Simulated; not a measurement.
These are the eigenvalues of the occupied orbitals of an atom or ion with whole-number occupations (eV). Calculated with a radial shooting solver on a logarithmic mesh with Libxc functionals: scalar-relativistic Kohn-Sham, PBE, spin-polarised, spherical densities, finite nucleus; Fermi nuclear charge, rms radius of each element as measured or else 0.836 A^(1/3) + 0.57 fm.

orbital  eigenvalue
1s down   -150029.9
1s up     -150029.9
2s up     -29305.63
2s down   -29305.61
2p up     -23349.16
2p down   -23349.13
3s up     -7701.796
3s down   -7701.066
3p up     -6085.888
3p down   -6085.101
3d up     -4902.150
3d down   -4901.523
4s up     -2140.228
4s down   -2139.770
4p up     -1614.623
4p down   -1614.249
4d up     -1163.469
4d down   -1163.044
4f up     -713.4168
4f down   -712.7264
5s up     -565.9095
5s down   -563.8011
5p up     -395.9713
5p down   -393.3326
5d up     -239.0173
5d down   -236.0720
6s up     -147.1754
6s down   -144.9084
6p up     -102.7377
6p down   -101.1687
5f up      -93.5516
5f down    -90.7201

Which element is it, and in what charge state? The configuration may be excited. Open shells, if any, are filled with parallel spins first.

Answer. Z = 102, nobelium, charge +6: No6+ in [Rn] 5f10. The list shows which subshells hold electrons but not how many an open one holds; the 1s level, -5513.5 hartree, gives Z - s = 105.0 by -(Z - s)^2/2, which with screening and relativity narrows Z to a few neighbours, and the depths of the outer levels then fix element, charge and occupations together.

The calculation behind this took 0.35 s (wall time) on one thread (processor not recorded).
